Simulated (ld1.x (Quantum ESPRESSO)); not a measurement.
What one change does to a pseudopotential (Fr, TM)

```
Element                 : francium
Generator               : ld1.x (Quantum ESPRESSO) 7.5
Type                    : norm-conserving Troullier–Martins (Kleinman–Bylander form)
Functional              : PBE
Relativity              : scalar-relativistic
Frozen core             : [Xe] 4f14 5d10 6s2
Valence charge          : 7
Reference configuration : 6p6 6d0 7s0 7p0 (charge +1)
Partial waves           : 6p (bound): rc 3.40 bohr; 6d (bound, empty): rc 4.20 bohr; 7s (bound, empty): rc 3.75 bohr
Local potential         : the s channel
Core correction         : a·sin(br)/r model core, default radius (core density twice the valence density)
```

Change: non-relativistic.

Cutoffs: the cutoffs (Ry, on a coarse ladder) from which the occupation-weighted sum of valence levels, in a spherical-Bessel basis at the reference potential, stays within 10 and 1 mRy of its value at 400 Ry; they do not see the model core or the augmentation charge, which bear on the density cutoff. Errors are all-electron minus pseudo energies relative to the spin-unpolarised reference configuration.

Task: Predict the effect on cutoff, ghosts and configuration errors.

Result: Both files are so soft that the ladder of cutoffs tells neither apart; of the 6 tests that both files solve, the error grows in 4 and shrinks in 2 by more than 15 % and 0.3 meV (median size 3.2 → 7.9 meV); neither file shows a bound ghost.

```tsv
quantity	base	changed
cutoff, loose	6 Ry	6 Ry
cutoff, tight	12 Ry	12 Ry
bound ghosts	none	none
error for 6p6 6d0 7s1 7p0, meV [ΔE -4.04 → -3.58 eV]	+0.6	+4.9
error for 6p6 6d0 7s0.5 7p0, meV [ΔE -2.50 → -2.21 eV]	-0.2	+0.9
error for 6p6 6d0 7s0 7p1, meV [ΔE -2.43 → -2.42 eV]	-82	-109
error for 6p5 6d0 7s1 7p0, meV [ΔE 12.24 → 12.98 eV]	-198	-140
error for 6p6 6d0.5 7s0.5 7p0, meV [ΔE -3.07 → -2.99 eV]	-1.8	-1.0
error for 6p6 6d1 7s0 7p0, meV [ΔE -2.11 → -2.40 eV]	-4.6	-11
s: phases at 4.55 bohr within 0.05 rad from the reference energy up to (Ry; the scan ends near 5)	0.5	-0.1
p: phases at 4.55 bohr within 0.05 rad from the reference energy up to (Ry; the scan ends near 5)	-0.5	-0.6
d: phases at 4.55 bohr within 0.05 rad from the reference energy up to (Ry; the scan ends near 5)	0.6	0.4
```

Of two timed runs behind this, the shorter took 1.4 s of wall time and the longer 1.8 s, on one thread (processor not recorded).
